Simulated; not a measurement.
Reactions of C2H5ClSSi (`C=C(S)[SiH2]Cl`).

Program: an electronic-structure code. Geometries: PBE0-D4/def2-TZVP. ΔE: electronic, gas phase. CCSD(T)/CBS is the MP2 limit (def2-TZVPP, def2-QZVPP) plus CCSD(T) − MP2 in def2-TZVPP, frozen cores. This one scheme is used for every species. Functionals use def2-TZVPP. def2 core potentials past Kr. For I, In, Sn outer-core shells are correlated without core-valence functions, which leaves a few kJ/mol of doubt a bond. Scalar relativity is left out up to krypton. Each species was taken in one conformer, which may not be the lowest.

```csv
reaction,ωB97M-V (kJ/mol),B2PLYP (kJ/mol),CCSD(T)/CBS(def2) (kJ/mol)
`C=C(S)[SiH2]Cl` + `CC(=N)O` → `N=C(O)C[SiH2]Cl` + `C=CS`,4,6,7
`C=C(S)[SiH2]Cl` + `N#CBCl` → `C=C([SiH3])S` + `N#CB(Cl)Cl`,19,18,21
`C=C(S)[SiH2]Cl` + `[NH2][Al]([NH2])[OH]` → `[NH2][Al]([OH])[SiH2]Cl` + `C=C(N)S`,125,124,130
`C=C(S)[SiH2]Cl` + `CO[SiH2]S` → `CO[SiH2]S[SiH2]Cl` + `C=CS`,-65,-61,-64
`C=C(S)[SiH2]Cl` + `C=C[NH][Zn][CH3]` → `[CH3][Zn][SiH2]Cl` + `C=CNC(=C)S`,48,52,59
`C=C(S)[SiH2]Cl` + `[SnH3][I]` → `Cl[SiH2][SnH3]` + `C=C(S)I`,149,144,145
`C=C(S)[SiH2]Cl` + `[OH][Al]([OH])[Cl]` → `[OH][Al]([Cl])[SiH2]Cl` + `C=C(O)S`,190,192,196
`C=C(S)[SiH2]Cl` + `[CH3][In]([F])[SiH3]` → `C=C(S)[SiH2][SiH3]` + `[CH3][In]([F])[Cl]`,15,12,9
`C=C(S)[SiH2]Cl` + `NC([SiH3])S` → `NC(S)[SiH2]Cl` + `C=C([SiH3])S`,2,2,2
`C=C(S)[SiH2]Cl` + `NC[SiH3]` → `[SiH3]CN[SiH2]Cl` + `C=CS`,-62,-64,-60
```

Largest T1 diagnostic: 0.014, for `[CH3][In]([F])[SiH3]`.

Wall-clock times of runs on species here: PBE0-D4/def2-TZVP vibrational analysis (21 runs), 20 s to 3.3 min each. They ran on 2 to 4 threads of various AMD EPYC, Arm Neoverse and Intel Xeon processors (where recorded), plus one NVIDIA H100 GPU for one of the runs. Some shared hosts and GPUs; development build.
